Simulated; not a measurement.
Polarisability of the radon ion Rn2+, [Hg] 6p4, at imaginary frequency. All-electron calculation, non-relativistic Kohn-Sham, LB94 model potential, spin-unpolarised, spherical densities, point nucleus; relativity is left out, which matters for an element this heavy. Program: a radial shooting solver on a logarithmic mesh with Libxc functionals. Response by self-consistent Sternheimer equations with the Hartree and adiabatic LDA kernel.

| w (hartree) | alpha1(iw) (bohr^3) |
|---|---|
| 0.00266 | 16.59 |
| 0.0143 | 16.58 |
| 0.0360 | 16.54 |
| 0.0697 | 16.38 |
| 0.118 | 16.01 |
| 0.186 | 15.22 |
| 0.280 | 13.81 |
| 0.413 | 11.64 |
| 0.605 | 8.896 |
| 0.892 | 6.120 |
| 1.35 | 3.836 |
| 2.12 | 2.211 |
| 3.59 | 1.114 |
| 6.94 | 0.4253 |
| 17.5 | 0.1017 |

Static values: alpha1 = 16.59 bohr^3 (2.459 angstrom^3; uncoupled 29.05). C6 = 142.5, triple-dipole C9 = 1676 atomic units. One-pole (London) frequency 4 C6 / (3 alpha1^2) = 0.690 hartree, against 1.107 for minus the highest occupied eigenvalue.

Run time: the run behind this needed 0.84 s of wall time on one thread (processor not recorded).
